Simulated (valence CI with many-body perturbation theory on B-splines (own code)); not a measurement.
**Cm XV: electric-dipole lines**

Method: valence CI with perturbative core correlation (CI+MBPT): four valence electrons over a frozen Dirac-Fock core [Xe] 4f14 5d10, radial functions for each j: 7 s, 7 p, 7 d, 7 f, 4 g, 2 h, with the one-electron correlation potential Σ1, the two-electron term Σ2, the three-electron term Σ3, Breit, model QED; selected CI, second order for the rest, scaled by the run's own slope (own B-spline code, finite nucleus).

No measured levels were compared; by estimate terms of the open shell hold to a few per cent of their energy, and close levels can change places; configurations with another count of f electrons can be misplaced by thousands of cm⁻¹. Among the levels kept, up to 290 cm⁻¹ of a level comes from second order outside the variational space, and about a tenth of that is noise between levels of different J, which matters for small intervals.

Lines 201 to 250 of 557 in falling wavelength, among levels below 490310 cm⁻¹, chosen from the strongest by gf and those to the six lowest levels. Wavelengths and rates use the calculated energies, so an error of 3000 cm⁻¹ moves a line at 45.19 nm by 1.4 % and its rate by three times that or more. Electric multipoles are in the length gauge, E1 and E2 with the static RPA response of the core. Weak lines are less certain than strong ones. Lines between different terms over intervals too small for the method are left out, as are lines whose strength nearly cancels. Where a level lies close to another of its J and parity, the split of strength between their lines is uncertain. The highest levels of a list are the least certain.

Levels are named by their leading jj configuration (3d3/2^4 stands for four electrons in 3d with j = 3/2), which in mixed levels can hold well under half, so a name can repeat and another be missing. Letters in brackets count levels of one name in rising energy.

| λ vac (nm) | Upper | Lower | A (s⁻¹) | S (a.u.) |
| --- | --- | --- | --- | --- |
| 45.19 | (5f5/2 5f7/2 6s 6p1/2) J=2 [b] | (5f5/2^2 6s^2) J=2 | 1.11e+08 | 2.53e-02 |
| 45.17 | (5f7/2 6s 6p1/2^2) J=3 | (5f7/2 6s^2 6p1/2) J=3 | 1.09e+09 | 3.46e-01 |
| 45.12 | (5f7/2^3 6s) J=4 [a] | (5f5/2 6s^2 6p3/2) J=3 | 7.77e+07 | 3.17e-02 |
| 44.98 | (5f5/2^2 5f7/2 6s) J=3 [f] | (5f5/2 6s^2 6p3/2) J=4 | 1.06e+08 | 3.33e-02 |
| 44.93 | (5f5/2 5f7/2^2 6s) J=3 [e] | (5f5/2 6s^2 6p3/2) J=3 | 4.00e+08 | 1.25e-01 |
| 44.86 | (5f5/2 6s 6p1/2 6p3/2) J=3 [c] | (5f7/2 6s^2 6p3/2) J=3 | 2.83e+08 | 8.84e-02 |
| 44.81 | (5f5/2 6s 6p1/2 6p3/2) J=2 [d] | (5f5/2 6s^2 6p3/2) J=1 | 7.48e+08 | 1.66e-01 |
| 44.80 | (5f5/2 6s 6p1/2 6p3/2) J=1 [c] | (5f5/2 6s^2 6p3/2) J=1 | 2.90e+08 | 3.87e-02 |
| 44.80 | (5f5/2 5f7/2 6s 6p1/2) J=5 [c] | (5f5/2^2 6s^2) J=4 | 4.76e+08 | 2.32e-01 |
| 44.79 | (5f7/2 6s 6p1/2 6p3/2) J=4 [a] | (5f7/2 6s^2 6p3/2) J=4 | 2.61e+08 | 1.04e-01 |
| 44.79 | (5f7/2^2 6s 6p1/2) J=5 [b] | (5f7/2^2 6s^2) J=6 | 2.59e+08 | 1.26e-01 |
| 44.71 | (5f7/2^2 6s 6p1/2) J=3 [b] | (5f5/2 5f7/2 6s^2) J=2 | 1.88e+08 | 5.82e-02 |
| 44.71 | (5f7/2 6s 6p1/2 6p3/2) J=3 [b] | (5f5/2 6s^2 6p3/2) J=2 | 2.45e+08 | 7.56e-02 |
| 44.67 | (5f7/2 6s 6p1/2 6p3/2) J=2 [c] | (5f7/2 6s^2 6p3/2) J=3 | 3.83e+08 | 8.42e-02 |
| 44.64 | (5f7/2^2 6s 6p1/2) J=2 [c] | (5f5/2 5f7/2 6s^2) J=1 | 3.34e+08 | 7.34e-02 |
| 44.60 | (5f5/2 5f7/2^2 6s) J=3 [f] | (5f5/2 6s^2 6p3/2) J=3 | 1.62e+08 | 4.98e-02 |
| 44.60 | (5f5/2 5f7/2 6s 6p1/2) J=4 [c] | (5f5/2^2 6s^2) J=4 | 1.82e+07 | 7.19e-03 |
| 44.36 | (5f5/2 5f7/2 6s 6p1/2) J=5 [d] | (5f5/2 5f7/2 6s^2) J=5 | 1.20e+08 | 5.68e-02 |
| 44.35 | (5f5/2 5f7/2^2 6s) J=2 [f] | (5f7/2 6s^2 6p3/2) J=2 | 1.20e+08 | 2.58e-02 |
| 44.24 | (5f5/2 5f7/2 6s 6p1/2) J=3 [b] | (5f5/2^2 6s^2) J=4 | 4.91e+07 | 1.47e-02 |
| 44.22 | (5f7/2 6s 6p1/2 6p3/2) J=3 [c] | (5f7/2 6s^2 6p3/2) J=4 | 1.50e+09 | 4.48e-01 |
| 44.21 | (5f5/2 5f7/2^2 6s) J=4 [g] | (5f5/2 6s^2 6p3/2) J=4 | 3.10e+08 | 1.19e-01 |
| 44.08 | (5f5/2^2 6s 6p3/2) J=4 [a] | (5f7/2 6s^2 6p3/2) J=4 | 6.24e+07 | 2.37e-02 |
| 44.07 | (5f7/2^2 6s 6p1/2) J=4 [b] | (5f5/2 5f7/2 6s^2) J=4 | 8.53e+07 | 3.24e-02 |
| 44.06 | (5f7/2 6s 6p1/2 6p3/2) J=4 [a] | (5f7/2 6s^2 6p3/2) J=5 | 8.99e+08 | 3.41e-01 |
| 44.05 | (5f7/2^2 6s 6p1/2) J=6 | (5f7/2^2 6s^2) J=6 | 1.56e+08 | 8.58e-02 |
| 44.04 | (5f5/2 5f7/2 6s 6p1/2) J=6 [d] | (5f5/2 5f7/2 6s^2) J=5 | 1.87e+08 | 1.02e-01 |
| 43.91 | (5f7/2^2 6s 6p1/2) J=4 [b] | (5f5/2 5f7/2 6s^2) J=3 | 3.11e+08 | 1.17e-01 |
| 43.85 | (5f7/2 6s 6p1/2 6p3/2) J=4 [a] | (5f7/2 6s^2 6p3/2) J=3 | 2.43e+08 | 9.11e-02 |
| 43.79 | (6s 6p1/2^2 6p3/2) J=1 | (6s^2 6p1/2 6p3/2) J=2 | 2.28e+09 | 2.83e-01 |
| 43.75 | (5f7/2^2 6s 6p1/2) J=3 [a] | (5f5/2 5f7/2 6s^2) J=4 | 3.33e+08 | 9.63e-02 |
| 43.74 | (5f5/2 6s 6p1/2 6p3/2) J=2 [d] | (5f5/2 6s^2 6p3/2) J=2 | 5.12e+08 | 1.06e-01 |
| 43.73 | (5f5/2 6s 6p1/2 6p3/2) J=1 [c] | (5f5/2 6s^2 6p3/2) J=2 | 6.63e+08 | 8.21e-02 |
| 43.64 | (5f5/2^2 6s 6p3/2) J=5 | (5f7/2 6s^2 6p3/2) J=4 | 1.15e+08 | 5.18e-02 |
| 43.59 | (5f5/2 5f7/2 6s 6p1/2) J=4 [d] | (5f5/2^2 6s^2) J=4 | 3.05e+08 | 1.12e-01 |
| 43.55 | (5f7/2 6s 6p1/2 6p3/2) J=4 [b] | (5f7/2 6s^2 6p3/2) J=4 | 7.36e+08 | 2.70e-01 |
| 43.55 | (5f5/2 5f7/2 6s 6p1/2) J=3 [d] | (5f5/2^2 6s^2) J=2 | 2.04e+08 | 5.81e-02 |
| 43.46 | (5f5/2 6s 6p1/2 6p3/2) J=4 [c] | (5f5/2 6s^2 6p3/2) J=3 | 4.23e+08 | 1.54e-01 |
| 43.43 | (5f7/2 6s 6p1/2 6p3/2) J=2 [c] | (5f5/2 6s^2 6p3/2) J=1 | 5.92e+08 | 1.20e-01 |
| 43.41 | (5f7/2^3 6s) J=2 [b] | (5f5/2 6s^2 6p3/2) J=2 | 4.51e+08 | 9.10e-02 |
| 43.39 | (5f7/2^2 6s 6p1/2) J=4 [a] | (5f5/2^2 6s^2) J=4 | 7.13e+07 | 2.59e-02 |
| 43.37 | (5f5/2^2 6s 6p3/2) J=4 [a] | (5f7/2 6s^2 6p3/2) J=5 | 3.90e+08 | 1.41e-01 |
| 43.32 | (5f7/2 6s 6p1/2 6p3/2) J=2 [b] | (5f5/2 6s^2 6p3/2) J=3 | 5.76e+08 | 1.16e-01 |
| 43.31 | (5f7/2 6s 6p1/2 6p3/2) J=3 [c] | (5f7/2 6s^2 6p3/2) J=3 | 1.14e+08 | 3.21e-02 |
| 43.30 | (5f7/2 6s 6p1/2 6p3/2) J=5 [b] | (5f7/2 6s^2 6p3/2) J=5 | 1.25e+09 | 5.53e-01 |
| 43.21 | (5f5/2^2 5f7/2 6s) J=3 [f] | (5f5/2 6s^2 6p3/2) J=3 | 1.30e+08 | 3.63e-02 |
| 43.20 | (5f7/2 6s 6p1/2 6p3/2) J=3 [d] | (5f7/2 6s^2 6p3/2) J=4 | 1.33e+08 | 3.72e-02 |
| 43.19 | (5f5/2 6s 6p1/2 6p3/2) J=3 [b] | (5f5/2 6s^2 6p3/2) J=4 | 1.21e+09 | 3.36e-01 |
| 43.10 | (5f5/2 6s 6p1/2 6p3/2) J=3 [b] | (5f5/2 6s^2 6p3/2) J=2 | 2.45e+08 | 6.79e-02 |
| 43.06 | (5f5/2^2 5f7/2 6s) J=4 [e] | (5f5/2 6s^2 6p3/2) J=4 | 1.41e+08 | 5.00e-02 |

Run time: the calculation behind this took 4.7 min (wall time) on one thread of Intel Xeon at 2.3 GHz. The host was shared, so the time is rough.
